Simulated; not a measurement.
The aim was a calculation of Os, quintet (core potentials on Os) with WB97X/def2-SVP.

The input:
Input:
```yaml
crystal:
  periodic: [false, false, false]
  atoms:
    - {symbol: Os, position_ang: [0.00000000, 0.00000000, 0.00000000]}
basis:
  gaussian:
    orbitals: def2-SVP
hamiltonian:
  xc: {name: wB97X}
magnetization: {spin_polarized: true, initial_magnetization: 6}
```

The log (banner, timings and long lists left out):

```
Functional definition: wB97X
200 factors; integrals over basis functions are off by at most 2.6e-4 eV
57 factors; integrals over basis functions are off by at most 1.9e-4 eV
mean field evaluation 1: about -2459.1006 eV, gradient 1.1e1 eV
mean field evaluation 2: about -2459.9350 eV, gradient 4.6e0 eV
mean field evaluation 4: about -2460.0415 eV, gradient 4.2e-1 eV
mean field evaluation 8: about -2460.0536 eV, gradient 4.0e-1 eV
mean field evaluation 16: about -2460.0636 eV, gradient 1.6e-2 eV
mean field evaluation 32: about -2460.0499 eV, gradient 4.8e-2 eV
mean field -2460.06357371 eV, -90.4056688428 hartree, gradient 1.5e-5 eV, S^2 12.004841; 6 other end points of the search recorded, 0 dependent functions left out
reference -2460.06356382 eV, -90.4056684793 hartree; 11, 5 occupied and 21, 27 virtual orbitals, 200 factors
Total energy: -2460.06356382 eV, -90.4056684793 hartree
```

**Question.** Find the mistake and give the fix.

**Answer.** 6 unpaired electrons were typed, another state of the same parity. The run ends without an error, but with the wrong result: -90.40567 Eh against -90.56472 Eh for the correct input (99.8 kcal/mol). Signs: <S^2> 12.00 in place of 6.01. Mend: 4.
```diff
   xc: {name: wB97X}
-magnetization: {spin_polarized: true, initial_magnetization: 6}
+magnetization: {spin_polarized: true, initial_magnetization: 4}
```
